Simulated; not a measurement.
Trial structure: CH6Cl2Si2 (intended: SMILES [SiH3][C@H](Cl)[SiH2]Cl), all coordinates scaled by 1.20.

```xyz
11

Si    -1.8848     0.3802    -0.1094
C      0.0012    -0.7710    -0.4798
Cl    -0.1391    -2.6820     0.4597
Si     1.7459     0.3565     0.3630
Cl     3.8764    -0.8754    -0.1453
H     -1.7745     1.9586    -0.8907
H     -2.1142     0.5968     1.6269
H     -3.2547    -0.5091    -0.7767
H      0.1698    -0.9320    -1.7904
H      1.8155     1.9612    -0.3678
H      1.5585     0.5160     2.1105
```
Charge 0, spin multiplicity 1.

Question: Where does a relaxation with B3LYP (VWN5)/def2-TZVP, restricted take it?

Answer: After 11 energy evaluations the energy has fallen by 143.1 kcal/mol and the intended bonds are there. Against the start: Newly counted as bonds: Si1–H6 (1.76 → 1.48 Å), Si1–H7 (1.76 → 1.48 Å), Si1–H8 (1.76 → 1.48 Å), C2–H9 (1.33 → 1.09 Å), Si4–H10 (1.76 → 1.48 Å), Si4–H11 (1.76 → 1.47 Å). The end point (C1): minimum.

Final geometry:
Bond lengths (Å): Si1–C2 1.898, Si1–H6 1.484, Si1–H7 1.479, Si1–H8 1.478, C2–Cl3 1.824, C2–Si4 1.882, C2–H9 1.093, Si4–Cl5 2.065, Si4–H10 1.479, Si4–H11 1.475; angles (°): C2–Si1–H6 108.5, C2–Si1–H7 109.5, C2–Si1–H8 109.2, H6–Si1–H7 109.5, H6–Si1–H8 109.8, H7–Si1–H8 110.2, Si1–C2–Cl3 107.9, Si1–C2–Si4 115.8, Si1–C2–H9 108.6, Cl3–C2–Si4 109.3, Cl3–C2–H9 106.0, Si4–C2–H9 108.8, C2–Si4–Cl5 110.8, C2–Si4–H10 108.6, C2–Si4–H11 110.2, Cl5–Si4–H10 107.6, Cl5–Si4–H11 108.6, H10–Si4–H11 111.1.

Bonds are judged by distance (1.2 times the sum of covalent radii, 1.32 for bridging hydrogen, 1.5 where pieces are held stiffly; atoms across a flat four-ring of two O, N, S or halogen bridges, and doubly bridged s-block atoms, are not joined).
